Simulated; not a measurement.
**Abstraction of Br: AlBr3 + C2H7Si → AlBr2 + C2H7BrSi**

Species: AlBr3 `[Br][Al]([Br])[Br]`, singlet; C2H7Si `CC[SiH2]`, doublet; AlBr2 `[Br][Al][Br]`, doublet; C2H7BrSi `CC[SiH2]Br`, singlet. A radical takes Br: the energy is the difference in strength between the Al–Br bond broken and the Si–Br bond made.

Shapes, held fixed at every level: PBE0-D4/def2-TZVP. Flexible molecules stand in one conformer, not always the lowest. Programs: an electronic-structure code. The zero-point and thermal change to 298 K, harmonic and unscaled (PBE0-D4/def2-TZVP), is +3.2 kJ/mol.

```tsv
level	kind	ΔH(298 K) (kJ/mol)	core time (sum over the molecules)
MP2/def2-SVP	perturbation theory	+26.2	–
MP2/def2-TZVPP	perturbation theory	+13.6	–
SPW92/def2-TZVPP	LDA	-1.6	18 s
B3LYP-D4/def2-TZVPP	global hybrid	+8.3	74 s
PBE0-D4/def2-TZVPP	global hybrid	+7.4	53 s
r2SCAN0-D4/def2-TZVPP	global hybrid	+11.6	91 s
wB97X-V/def2-TZVPP	range-separated hybrid	+10.3	2.2 min
B2PLYP/def2-TZVPP	double hybrid	+9.9	82 s
```

B2PLYP/def2-TZVPP gives ΔH(298 K) = +9.9 kJ/mol; the levels span -1.6 to +26.2. They disagree on the sign: 7 of 8 are positive. The median of the levels is +10.1. No measured value is set beside it here. Open shells run unrestricted. Relativity is left out for Br. Outer-core shells of Br are correlated, in sets that cover them unevenly. Core time is wall time times threads, on shared x86 and Arm servers, and rough.

Time and hardware: 36 timed runs behind this (inputs of 3 to 11 atoms) needed 1.1 s to 1.9 min of wall time each (median 6 s), on 2 to 4 threads of various AMD EPYC, Arm Neoverse and Intel Xeon processors (where recorded). Some hosts were shared, and the program was a development build.
